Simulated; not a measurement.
Species: Ra45+. Configuration: [Kr] 4d7.

All-electron calculation, scalar-relativistic Kohn-Sham, r2SCAN, spin-polarised, spherical densities, finite nucleus; open shells are filled with parallel spins first (spin-orbit coupling, left out, can overturn this in heavy ions); meta-GGA in the generalised Kohn-Sham scheme; Fermi nuclear charge, rms radius 5.7211 fm. Program: a radial shooting solver on a logarithmic mesh with Libxc functionals.

Energy parts (hartree):
part                       energy
total                 -23630.1799
kinetic                27493.9316
electron-nucleus      -55959.4948
Hartree                 5185.8617
exchange-correlation    -350.4784

Orbitals (lengths in bohr, moments of r in powers of bohr; r(90%) holds 90 % of the orbital's charge):
orbital,occ.,eigenvalue (hartree),r(90%),<r^4>,<r^2>
1s up,1,-3908.173,0.0269,2.477e-07,0.0002964
1s down,1,-3908.172,0.0269,2.477e-07,0.0002964
2s up,1,-782.8227,0.0954,0.00003459,0.004451
2s down,1,-782.5993,0.0954,0.00003459,0.004450
2p up,3,-671.9410,0.0922,0.00003023,0.003896
2p down,3,-671.7568,0.0922,0.00003022,0.003894
3s up,1,-251.2872,0.229,0.001177,0.02802
3s down,1,-251.2404,0.229,0.001175,0.02801
3p up,3,-219.8762,0.238,0.001344,0.02942
3p down,3,-219.8109,0.238,0.001340,0.02939
3d up,5,-191.2298,0.223,0.001014,0.02429
3d down,5,-191.0753,0.223,0.001013,0.02428
4s up,1,-111.1694,0.453,0.01846,0.1152
4s down,1,-110.7062,0.454,0.01852,0.1153
4p up,3,-99.81138,0.478,0.02259,0.1266
4p down,3,-99.35874,0.478,0.02270,0.1269
4d up,5,-88.40724,0.486,0.02379,0.1277
4d down,2,-87.94772,0.487,0.02392,0.1280

The highest occupied level is 4d down at -2393.2 eV. The density falls to 0.001 e/bohr^3 at r = 0.93 bohr. The electron density at the nucleus is 4.845e+06 e/bohr^3 (large components only). For comparison, the ionisation energy in NIST's Atomic Spectra Database is 2409 eV (theoretical). In exact Kohn-Sham theory the highest level is minus the ionisation energy, but local and semilocal functionals leave it too shallow, through self-interaction and a potential that decays too fast; potentials with the right tail come closer. The spin density at the nucleus is -30.9 e/bohr^3 (1s -4.0, 2s -106.6, 3s 39.4, 4s 40.2). Summed over all electrons, <r^2> = 2.394 bohr^2, which gives a Langevin (diamagnetic) susceptibility term of -1.9 x 10^-6 cm^3/mol.

The run behind this took 0.18 s (wall time) on one thread (processor not recorded).
